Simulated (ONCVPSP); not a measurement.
## Pseudopotential generation for einsteinium (Es): ONCV, LDA (Perdew-Zunger), scalar-relativistic.

```
Element                 : einsteinium (Es)
Generator               : ONCVPSP 4.0.1
Type                    : optimised norm-conserving Vanderbilt (ONCV)
Functional              : LDA (Perdew-Zunger)
Relativity              : scalar-relativistic
Frozen core             : [Xe] 4f14 5d10
Valence charge          : 21
Reference configuration : 5f11 6s2 6p6 7s2
Partial waves           : 6s+7s: rc 1.95 bohr, ncon 4, nbas 8, qcut 6.4 1/bohr, 2 projectors; 6p: rc 1.70 bohr, ncon 4, nbas 9, qcut 4.2 1/bohr, 2 projectors, debl 1.3 Ha; d scattering state at 0.02 Ha: rc 2.05 bohr, ncon 4, nbas 9, qcut 5.6 1/bohr, 1 projector; 5f: rc 1.10 bohr, ncon 4, nbas 8, qcut 11.2 1/bohr, 1 projector
Local potential         : polynomial inside 1.00 bohr (lpopt 4, dvloc0 4 Ha)
Core correction         : Teter function, fcfact 5.25, rcfact 1.55
```

In the d channel the program set the typed energies aside and used 0.050 Ha.

All-electron outer shells of the reference configuration (LDA (Perdew-Zunger), scalar-relativistic, ld1.x):

```csv
shell,level (eV),outermost node (bohr),outermost maximum (bohr)
6s,-58.44,0.67,1.15
6p,-24.74,0.77,1.43
5f,-4.69,0.38,0.84
7s,-4.22,1.53,3.21
```

(1) Estimate the cutoffs (Ha) at which the residual kinetic energy of the hardest occupied pseudo-wave falls to 1 and 0.1 mHa per electron.

(2) Does the potential have ghost states?

(3) Which valence shell sets the plane-wave cutoff?

(4) Tests: 5f11 6s2 6p6 7s1; 5f11 6s2 6p6 7s0; 5f10 6s2 6p6 7s0; 5f12 6s2 6p6 7s0. Which has the largest error in its energy relative to the reference configuration, and how large is it?

Answers

(1) 95 Ha and 215 Ha.

(2) Ghosts flagged at negative energy: s at -40.6 eV; GHOST(+) flagged for d at 50.9 eV, p at 106.3 eV. A true bound ghost makes a file unfit for plane-wave use.

(3) 5f: 95 Ha for 1 mHa per electron, against 72 Ha for 6p.

(4) 5f12 6s2 6p6 7s0, with -56 meV (all-electron minus pseudo) on +6.94 eV.

Timing: the ONCVPSP run behind this took 4.7 s on one thread (processor not recorded).
